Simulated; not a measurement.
Ca2+, configuration [Ne] 3s2 3p5.75 4s0.25 (fractional occupations, a model configuration). All-electron calculation, non-relativistic Kohn-Sham, BLYP, spin-polarised, spherical densities, point nucleus; open shells are filled with parallel spins first. Program: a radial shooting solver on a logarithmic mesh with Libxc functionals.

Normalised radial functions P(r) = r R(r), r in bohr:

```
   r/bohr * 3s up, o 3p down (the largest magnitude, 1.04, reaches the edge; | marks zero, & curves that meet)
 0.002502                             o*
 0.002866                             o*
 0.003258                             o*
 0.003732                             o *
 0.004242                             o *
  0.00486                             o *
 0.005524                             o *
 0.006328                             o  *
 0.007192                             o  *
  0.00824                             o  *
 0.009365                             o   *
  0.01073                             o   *
  0.01219                             o    *
  0.01397                             o    *
  0.01588                             o    *
  0.01819                             |o    *
  0.02068                             |o    *
  0.02369                             |o     *
  0.02692                             |o     *
  0.03085                             | o     *
  0.03506                             | o     *
  0.04017                             | o     *
  0.04565                             |  o    *
   0.0523                             |   o  *
  0.05944                             |   o  *
   0.0681                             |    &
   0.0774                             |   * o
  0.08868                             | *    o
   0.1008                             *        o
   0.1155                           * |         o
   0.1312                        *    |          o
   0.1504                     *       |           o
   0.1709                   *         |           o
   0.1958                 *           |            o
   0.2225               *             |           o
   0.2549               *             |          o
   0.2898                *            |         o
    0.332                  *          |      o
   0.3773                      *      |  o
   0.4323                           *o|
   0.4913                       o     |   *
   0.5629                  o          |         *
   0.6397              o              |               *
   0.7329         o                   |                     *
    0.833      o                      |                        *
   0.9543    o                        |                          *
    1.085    o                        |                          *
    1.243     o                       |                       *
    1.412        o                    |                    *
    1.618           o                 |               *
    1.839               o             |           *
    2.107                  o          |       *
    2.395                      o      |    *
    2.744                        o    |  *
    3.118                          o  |*
    3.573                            o|*
     4.06                            o*
    4.652                             &
    5.287                             &
    6.057                             &
    6.885                             &
    7.887                             &
    8.965                             &
    10.27                             &
```

3s up: eigenvalue -63.627 eV, 2 radial nodes at r = 0.102, 0.453 bohr, <r> = 1.15 bohr, 90 % of the charge inside 1.72 bohr. 3p down: eigenvalue -44.512 eV, 1 radial node at r = 0.420 bohr, <r> = 1.25 bohr, 90 % of the charge inside 1.92 bohr.

Time and hardware: the run behind this took 0.19 s of wall time on one thread (processor not recorded).
